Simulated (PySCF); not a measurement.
Positional isomers: silole methyl. Isolated molecules, 0 K electronic values unless said otherwise. Strings in code marks are SMILES.

The S1–T1 gap (TDA) from two functionals at the same geometries (PBE0-D3(BJ)/def2-TZVP), both in PySCF: PBE-D3(BJ)/def2-TZVP and PBE0-D3(BJ)/def2-TZVP. Excitations are Tamm–Dancoff values on a coarser integration grid. The basis has no diffuse functions, so Rydberg states are missing or too high.

| species | PBE0-D3(BJ)/def2-TZVP (eV) |
|---|---|
| `C1[SiH2]C(=CC=1)C` | 1.93 |
| `CC1=C[SiH2]C=C1` | 1.94 |
| `C[SiH]1C=CC=C1` | 2.02 |

Problem. What does PBE-D3(BJ)/def2-TZVP give for each?

Solution. 
- `C1[SiH2]C(=CC=1)C`: 1.71
- `CC1=C[SiH2]C=C1`: 1.69
- `C[SiH]1C=CC=C1`: 1.78
Over these rows, drawn at random from the members with no instability flagged (it was tested for open shells, ions and some series alone), PBE minus PBE0-D3(BJ): mean -0.23 eV, from -0.25 eV to -0.22 eV.
